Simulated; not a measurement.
Reactions of C4H8BN (`C=CB(C)C=N`).

Calculated with an electronic-structure code (gas phase, PBE0-D4/def2-TZVP geometries, no zero-point term in ΔE). CCSD(T)/CBS adds triple-zeta CCSD(T) − MP2 to the extrapolated MP2 energy (def2 sets, frozen cores). This one scheme is used for every species, atoms too. Functionals use def2-TZVPP. Open shells (•) are unrestricted, without spin–orbit coupling. Spin–orbit coupling would lower the free atoms: a little for B, C. Bonds to Ga are less sure, by a few kJ/mol each and by 10 to 20 or more in all where they break to atoms, as the def2 sets lack core-valence functions. Scalar relativity is left out up to krypton. One conformer a species, not always the lowest.

```csv
reaction,CCSD(T)/CBS(def2) (kJ/mol)
`C=CB(C)C=N` + `[F][GaH2]` → `C=C[B](C)[GaH][F]` + `C=N`,16
`C=CB(C)C=N` + HCl → `C=CB(C)Cl` + `C=N`,-95
`C=CB(C)C=N` + SiH₄ → `C=CB(C)[SiH3]` + `C=N`,?
`C=CB(C)C=N` → B• + 4 C• + 8 H• + N•,5724
`C=CB(C)C=N` + `NBCl` → `C=CB(C)Cl` + `N=CBN`,-10
`C=CB(C)C=N` → `B/C(=C\C)N=C`,83
`C=CB(C)C=N` → `BCC1CC=N1`,?
`C=CB(C)C=N` + `BCl` → `C=CB(C)BCl` + `C=N`,23
`C=CB(C)C=N` → `BCC=C=NC`,?
```

Task: Fill in the missing values. (Estimate.)

Result: the program gave: `C=CB(C)C=N` + SiH₄ → `C=CB(C)[SiH3]` + `C=N`: +29.0 kJ/mol; `C=CB(C)C=N` → `BCC1CC=N1`: +112.5 kJ/mol; `C=CB(C)C=N` → `BCC=C=NC`: +130.0 kJ/mol.

Largest T1 diagnostic: 0.014, for `[F][GaH2]`.

Wall-clock times of runs on species here: PBE0-D4/def2-TZVP vibrational analysis (11 runs), 1.5 s to 3.6 min each. They ran on 2 to 4 threads of various AMD EPYC and Arm Neoverse processors (where recorded), plus one NVIDIA H100 GPU for one of the runs. Some shared hosts and GPUs; development build.
